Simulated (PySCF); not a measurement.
C₇H₁₅B.
SMILES: `C=C(C)CCB(C)C`

Torsions of this conformer, `[CH2:1]=[C:2]([CH3:3])[CH2:4][CH2:5][B:6]([CH3:7])[CH3:8]`: C1–C2–C4–C5 120°, C2–C4–C5–B6 76°, C4–C5–B6–C7 -147°.

The closed-shell ground state was solved at several levels (PySCF, density fitting, gas phase, non-relativistic). The structure is a single PBE0-D3(BJ)/def2-SVP conformer in the gas phase; no vibrational or solvent corrections.

```csv
level,basis functions,HOMO (eV),LUMO (eV),gap (eV),dipole (D)
wB97X-D/pcSseg-1,211,-8.86,1.61,10.47,0.56
wB97X-D/def2-SVPD,280,-8.87,1.62,10.49,0.58
```

**Question.** What might PBE0/pcSseg-1 (211 basis functions) give for the same quantities?

**Answer.** HOMO -7.01 eV, LUMO -0.28 eV, gap 6.73 eV, dipole 0.55 D.

**Question.** Over all these levels, which gives the widest orbital gap and which the narrowest?

**Answer.** wB97X-D/def2-SVPD (range-separated hybrid) has the widest, 10.49 eV, and PBE0/pcSseg-1 (global hybrid, 25 % exact exchange) the narrowest, 6.73 eV. Functional and basis both differ between the two, so the spread mixes both effects.

**Question.** How far do the dipole and the HOMO energy spread over the levels?

**Answer.** The dipole runs from 0.55 to 0.58 D (mean 0.56 D) and the HOMO from -8.87 to -7.01 eV.

Wall-clock times with 23 atoms in the input: wB97X-D/pcSseg-1 NMR shielding, 2.3 min; PBE0/pcSseg-1 NMR shielding, 2.5 min; TDDFT wB97X-D/def2-SVPD, 7.9 min. They ran on one thread of Intel Xeon at 2.5 GHz. The times give a sense of scale, and aren't a controlled comparison. The hosts were shared with other jobs.
